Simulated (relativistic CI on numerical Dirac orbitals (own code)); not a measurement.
**Og110+: what numerical and physical settings do to a radial Dirac CI calculation**

Reference input:

```
atom Og  Z=118  charge=110  electrons=8
nucleus A=295  rms_radius_fm=6.1352
hamiltonian dirac-coulomb  breit=on  qed=on  c_scale=1
orbitals kli  potential=per-configuration
slater_scale 1
correlation none
mixing on
grid step=0.0125 r_max=2
scf mixing=0.4 start=green max_iterations=150 tolerance=2e-08 node_fill=0.05
configurations
  [He] 2s2 2p4
  [He] 2s 2p5
  [He] 2p6
end
```

Computed lowest total energy -30561.41077 Ha, first excitation 1055132.2 cm⁻¹, 21 SCF steps. Runs with settings changed; * marks those that are bad on purpose:

```tsv
Changed	Outcome	Lowest level	ΔE (Ha)	First excitation (cm⁻¹)	SCF steps	Message
SCF tolerance 1e-06	converged	2s2.2p4 3P_2	0	1055132.2	21	
nuclear radius 6.7487 fm	converged	2s2.2p4 3P_2	31.7	1055132.9	21	
node fill of the KLI weights 0.5	converged	2s2.2p4 3P_2	-0.0668	1054659.8	21	
Slater scale 1.2	converged	2s2.2p4 3P_2	-0.0598	1199558.7	21	
end of the grid at 0.3 bohr *	not converged				7	orbital 2p3/2 not found
SCF tolerance 0.01 *	converged	2s2.2p4 3P_2	0.00314	1055160.2	12
```
